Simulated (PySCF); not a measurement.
Level of theory: delta-SCF UKS SCAN, pcX-2 on the ionised atom, pcseg-1 elsewhere, spin-free X2C in PySCF. Geometries: GFN2-xTB; isolated species, one conformer each. Kα1 is taken as the energy difference of the 1s-hole and 2p3/2-hole states at the ground state's geometry. For 2p shells one spin-free hole was relaxed; a mean-field spin–orbit operator and the ground-state splitting of the three 2p orbitals were then diagonalised within the shell. The shell's mean is (2 × 2p3/2 + 2p1/2)/3, and the degeneracies 2j + 1 give areas of 2:1.

| site | Si 2p3/2 (eV) |
| --- | --- |
| silicon in `C=C1C[SiH2]S1` | 107.20 |
| silicon in `F[Si@@H]1CC=CS1` | 108.06 |
| silicon in `F[Si@H]1C=CSC1` | 107.70 |
| silicon in `C#C[Si@@H](F)SC` | 108.40 |

Problem. What are the Si 1s binding energies, and the Kα1 emission energies that follow?

Solution. 
```json
{"site": "silicon in `C=C1C[SiH2]S1`", "bonded to": "S, C and 2 H", "1s (eV)": "1846.96", "2p3/2 (eV)": "107.20", "Kα1 = 1s − 2p3/2 (eV)": "1739.76"}
{"site": "silicon in `F[Si@H]1C=CSC1`", "bonded to": "F, 2 C and H", "1s (eV)": "1847.64", "2p3/2 (eV)": "107.70", "Kα1 = 1s − 2p3/2 (eV)": "1739.94"}
{"site": "silicon in `F[Si@@H]1CC=CS1`", "bonded to": "F, S, C and H", "1s (eV)": "1848.04", "2p3/2 (eV)": "108.06", "Kα1 = 1s − 2p3/2 (eV)": "1739.98"}
{"site": "silicon in `C#C[Si@@H](F)SC`", "bonded to": "F, S, C and H", "1s (eV)": "1848.43", "2p3/2 (eV)": "108.40", "Kα1 = 1s − 2p3/2 (eV)": "1740.03"}
```

Ranges: 1s 1.47 eV, 2p3/2 1.20 eV, Kα1 0.27 eV. A straight-line fit of 1s on 2p3/2 has slope 1.22.

Cost: 4 timed runs behind this (inputs of 11 atoms) took 1.8 to 2.2 min of wall time each, on one thread of Arm Neoverse N1. The hosts were shared, so the times are rough.
